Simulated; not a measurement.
Es XXXII, 68 electrons, occupied as [Xe] 4f14.

Method: Dirac Kohn-Sham, PBE, spin-unpolarised, spherical densities, point nucleus; computed with a radial shooting solver on a logarithmic mesh with Libxc functionals.

Energy parts (eV):
part                       energy
total                  -914178.43
kinetic                1179815.00
electron-nucleus      -2351628.49
Hartree                 271604.34
exchange-correlation    -13969.28

Orbitals (lengths in bohr, moments of r in powers of bohr; <r^-3> diverges for s and p1/2; r(90%) holds 90 % of the orbital's charge):
orbital	occ.	eigenvalue (eV)	r(90%)	<r^-3>
1s1/2	2	-139894.1	0.0227	-
2s1/2	2	-27624.26	0.0800	-
2p1/2	2	-26714.37	0.0688	-
2p3/2	4	-21155.54	0.0838	46290
3s1/2	2	-7798.446	0.194	-
3p1/2	2	-7388.976	0.186	-
3p3/2	4	-6079.833	0.214	11900
3d3/2	4	-5458.885	0.191	2135
3d5/2	6	-5205.473	0.198	1568
4s1/2	2	-2705.427	0.403	-
4p1/2	2	-2517.390	0.404	-
4p3/2	4	-2157.807	0.455	3335
4d3/2	4	-1867.177	0.456	574.2
4d5/2	6	-1802.316	0.470	410.1
4f5/2	6	-1420.792	0.458	107.4
4f7/2	8	-1402.479	0.465	99.63
5s1/2	2	-1232.179	0.762	-
5p1/2	2	-1150.871	0.780	-
5p3/2	4	-1039.002	0.857	1073

The highest occupied level is 5p3/2 at -1039.0 eV. For comparison, the ionisation energy in NIST's Atomic Spectra Database is 1060 eV (theoretical). In exact Kohn-Sham theory the highest level is minus the ionisation energy, but local and semilocal functionals leave it too shallow, through self-interaction and a potential that decays too fast; potentials with the right tail come closer. Summed over all electrons, <r^2> = 6.845 bohr^2, which gives a Langevin (diamagnetic) susceptibility term of -5.42 x 10^-6 cm^3/mol.

The run behind this needed 0.14 s (wall time) on one thread (processor not recorded).
